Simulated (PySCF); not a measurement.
Geometry:
```json
{"atom": "W1", "x (Å)": "0.525", "y (Å)": "-0.482", "z (Å)": "-1.360"}
{"atom": "O2", "x (Å)": "0.306", "y (Å)": "-0.355", "z (Å)": "0.874"}
{"atom": "C3", "x (Å)": "-0.355", "y (Å)": "0.288", "z (Å)": "1.683"}
{"atom": "C4", "x (Å)": "-0.200", "y (Å)": "0.013", "z (Å)": "3.141"}
{"atom": "C5", "x (Å)": "-1.322", "y (Å)": "1.337", "z (Å)": "1.241"}
{"atom": "H6", "x (Å)": "0.186", "y (Å)": "0.914", "z (Å)": "3.646"}
{"atom": "H7", "x (Å)": "-1.183", "y (Å)": "-0.202", "z (Å)": "3.591"}
{"atom": "H8", "x (Å)": "0.485", "y (Å)": "-0.828", "z (Å)": "3.305"}
{"atom": "H9", "x (Å)": "-2.175", "y (Å)": "0.843", "z (Å)": "0.747"}
{"atom": "H10", "x (Å)": "-0.852", "y (Å)": "1.978", "z (Å)": "0.480"}
{"atom": "H11", "x (Å)": "-1.697", "y (Å)": "1.945", "z (Å)": "2.073"}
{"atom": "C12", "x (Å)": "0.793", "y (Å)": "-0.694", "z (Å)": "-3.314"}
{"atom": "O13", "x (Å)": "0.947", "y (Å)": "-0.813", "z (Å)": "-4.451"}
{"atom": "C14", "x (Å)": "2.568", "y (Å)": "-0.690", "z (Å)": "-1.091"}
{"atom": "O15", "x (Å)": "3.702", "y (Å)": "-0.807", "z (Å)": "-0.993"}
{"atom": "C16", "x (Å)": "-1.485", "y (Å)": "-0.274", "z (Å)": "-1.711"}
{"atom": "O17", "x (Å)": "-2.601", "y (Å)": "-0.152", "z (Å)": "-1.956"}
{"atom": "C18", "x (Å)": "0.765", "y (Å)": "1.541", "z (Å)": "-1.613"}
{"atom": "O19", "x (Å)": "0.899", "y (Å)": "2.665", "z (Å)": "-1.808"}
{"atom": "C20", "x (Å)": "0.309", "y (Å)": "-2.536", "z (Å)": "-1.216"}
{"atom": "O21", "x (Å)": "0.200", "y (Å)": "-3.675", "z (Å)": "-1.195"}
```

Geometry: PBE0-D3(BJ)/def2-SVP; GIAO absolute shieldings from PySCF 2.14, gas phase, scalar relativity only through the core potential, averaged over equivalent atoms.

At PBE0/pcSseg-1 (def2-TZVP on W) (308 basis functions):
```csv
atoms,σ (ppm)
O2,-212.7
O13,-97.9
O15/O17/O19/O21,-72.1
C3,-42.5
C12,-41.0
C14/C16/C18/C20,-27.4
C4/C5,152.1
H6/H7/H8/H9/H10/H11,28.92
```

Q: What do these become at KT2/pcSseg-1 (def2-TZVP on W)?

A: 
| atoms | σ at KT2/pcSseg-1 (def2-TZVP on W) | change |
| --- | --- | --- |
| O2 | -179.2 | +33.5 |
| O13 | -86.9 | +11.0 |
| O15/O17/O19/O21 | -54.5 | +17.6 |
| C3 | -26.0 | +16.5 |
| C12 | -19.8 | +21.2 |
| C14/C16/C18/C20 | -6.0 | +21.4 |
| C4/C5 | 151.8 | -0.3 |
| H6/H7/H8/H9/H10/H11 | 28.87 | -0.05 |

The largest change is at O2 (oxygen bonded to C, W). Cost: 308 basis functions. The order of the carbon signals is the same at both levels.

W is described by an effective core potential, so it has no shielding of its own here; spin–orbit effects on the atoms bonded to it, which can be large, are absent, and the values of these neighbours are rough.

Wall-clock times with 21 atoms in the input: KT2/pcSseg-1 W:def2-TZVP NMR shielding, 73 s; PBE0/pcSseg-1 W:def2-TZVP NMR shielding, 90 s. They ran on 2 threads of Intel Xeon Platinum 8488C. The times give a sense of scale, and aren't a controlled comparison. The hosts were shared with other jobs.
